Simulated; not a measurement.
Input:

Input:
```yaml
crystal:
  periodic: [false, false, false]
  atoms:
    - {symbol: Hf, position_ang: [-0.00000000, -0.00000000, -0.17333918]}
    - {symbol: O, position_ang: [0.00000000, 0.00000000, 1.56005259]}
basis:
  gaussian:
    orbitals: def2-TZVPD
hamiltonian:
  xc: {name: PBE0}
magnetization: {spin_polarized: true, initial_magnetization: 2}
```

Question: Which total energy does the run end on?

Answer: -123.12953 Eh (PBE0/def2-TZVPD). The basis has 83 functions.

This state (charge 0, triplet) is run at the relaxed geometry of the species with charge 0 and multiplicity 1, and is a spin state other than that species' own.
